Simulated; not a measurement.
FGe, charge +1, singlet, at a GFN2-xTB geometry (a state made from the parent by changing its charge); HF/def2-SVPD.

Here is a job for the program.
Input:
```yaml
crystal:
  periodic: [false, false, false]
  atoms:
    - {symbol: F, position_ang: [-0.00000000, -0.00000000, -1.32970099]}
    - {symbol: Ge, position_ang: [0.00000000, 0.00000000, 0.37397840]}
basis:
  gaussian:
    orbitals: def2-SVPD
hamiltonian:
  xc: hf
total_charge: 1
```

What does the program print? Leave out banner, timings and long lists.


```
Functional definition: HF
587 factors; integrals over basis functions are off by at most 9.1e-4 eV
mean field evaluation 1: about -59154.0248 eV, gradient 7.2e1 eV
mean field evaluation 2: about -59154.0810 eV, gradient 7.1e1 eV
mean field evaluation 4: about -59163.0729 eV, gradient 4.5e0 eV
mean field evaluation 8: about -59163.1811 eV, gradient 1.8e-1 eV
mean field -59163.18130983 eV, -2174.2068108917 hartree, gradient 4.9e-5 eV, S^2 0.000000; 0 other end points of the search recorded, 0 dependent functions left out
reference -59163.18130983 eV, -2174.2068108917 hartree; 20, 20 occupied and 41, 41 virtual orbitals, 587 factors
Total energy: -59163.18130983 eV, -2174.2068108917 hartree
```
